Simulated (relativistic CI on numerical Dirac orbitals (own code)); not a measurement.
**Sensitivity of the levels of Es⁶⁺ to α and to the nuclear radius**

Calculated at this level of theory: Dirac-Coulomb-Breit CI, KLI orbitals optimised for each configuration, derivatives by finite differences, unscaled Slater integrals, QED left out (own radial code, finite nucleus).

CI space (outside the closed core [Rn]): 5f⁷. The list is cut by size and lacks configurations that can hold low levels.

With x = (α/α₀)² − 1 an excitation energy changes as ω = ω₀ + qx; K = 2q/ω₀ is the relative enhancement. Terms are leading LS components, so labels can repeat. The field-shift factor is F = δν/δ⟨r²⟩ for the transition from the lowest level.

Lowest level 5f⁷ ⁸S°7/2.

```tsv
Level	ω₀ (cm⁻¹)	q (cm⁻¹)	K	F (GHz/fm²)
5f⁷ ⁴D°7/2	26811.9	-16610	-1.24	-0.537
5f⁷ ⁶P°5/2	32347.4	-6801	-0.421	3.14
5f⁷ ⁶I°7/2	33712.5	-6855	-0.407	3.34
5f⁷ ⁶I°9/2	35748.8	-8441	-0.472	3.18
5f⁷ ⁶P°3/2	35837.4	-2573	-0.144	4.89
5f⁷ ⁶I°17/2	38036.2	-4632	-0.244	4.57
5f⁷ ⁶I°11/2	38957.3	-2880	-0.148	5.25
5f⁷ ⁶I°13/2	40338.1	-1222	-0.0606	5.92
5f⁷ ⁶I°15/2	40809.9	308.8	0.0151	6.41
5f⁷ ⁶D°9/2	41510.7	-3088	-0.149	5.54
5f⁷ ⁶D°7/2	45122.4	-4204	-0.186	5.8
5f⁷ ⁶I°7/2	48212.0	-1659	-0.0688	7.05
5f⁷ ⁶D°1/2	48335.6	5110	0.211	8.94
5f⁷ ⁶G°5/2	48575.4	-6469	-0.266	5.72
5f⁷ ⁶D°5/2	49098.6	935.8	0.0381	7.92
5f⁷ ⁶D°3/2	49468.4	5221	0.211	9.18
5f⁷ ⁶G°11/2	51066.3	-6326	-0.248	6.02
5f⁷ ⁶G°9/2	52289.1	-6754	-0.258	6.12
5f⁷ ⁴N°17/2	52741.4	-7598	-0.288	6.11
5f⁷ ⁶G°3/2	53188.1	-4932	-0.185	6.88
5f⁷ ⁴H°13/2	55827.4	-6195	-0.222	6.88
5f⁷ ⁴G°11/2	56359.1	-9087	-0.322	6.14
5f⁷ ⁴G°9/2	56861.5	-275.7	-0.0097	8.76
```

At this charge configurations can still be misplaced by up to about 7 % of their energy. Terms inside the open d or f shell come out 10 to 20 % too wide with unscaled integrals. Levels and lines within the n = 5 or 6 shells can be off by up to 10 % or somewhat more, and those that change n by about 2 %, since core polarisation is missing.
